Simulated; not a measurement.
A geometry optimisation was started from the structure below. F2H2O2Si2, drawn as O=[Si](F)[Si@H](O)F.

```xyz
8

Si    -0.5998    -0.2505     0.1711
F     -0.9188    -0.4212     1.8182
O     -1.4186     1.1320    -0.4317
Si     1.5981    -0.0037    -0.1378
F      2.4466    -1.1144    -1.0809
O      2.3335     1.1753     0.5052
H     -1.0621    -1.4484    -0.5459
H     -2.3789     0.9309    -0.2982
```
Charge 0, spin multiplicity 1.

Q: Does this structure survive relaxation with PBE0/def2-TZVP, restricted, and what comes out?

A: After 29 energy evaluations the energy has fallen by 16.6 kcal/mol and the intended bonds are there. The end point (C1): very flat minimum (lowest mode 19 cm⁻¹).

Final geometry:
Distances (Å): Si1–F2 1.587, Si1–O3 1.625, Si1–Si4 2.354, Si1–H7 1.481, O3–H8 0.959, Si4–F5 1.586, Si4–O6 1.509; angles (°): F2–Si1–O3 112.1, F2–Si1–Si4 108.1, F2–Si1–H7 106.9, O3–Si1–Si4 103.8, O3–Si1–H7 112.7, Si4–Si1–H7 113.3, Si1–O3–H8 120.6, Si1–Si4–F5 106.7, Si1–Si4–O6 128.2, F5–Si4–O6 125.1.

Another start of this set ends 23.5 kcal/mol lower at this level (O[Si@@]1(F)O[Si@@H]1F; C1). Bonds are judged by distance (1.2 times the sum of covalent radii, 1.32 for bridging hydrogen, 1.5 where pieces are held stiffly; atoms across a flat four-ring of two O, N, S or halogen bridges, and doubly bridged s-block atoms, are not joined).
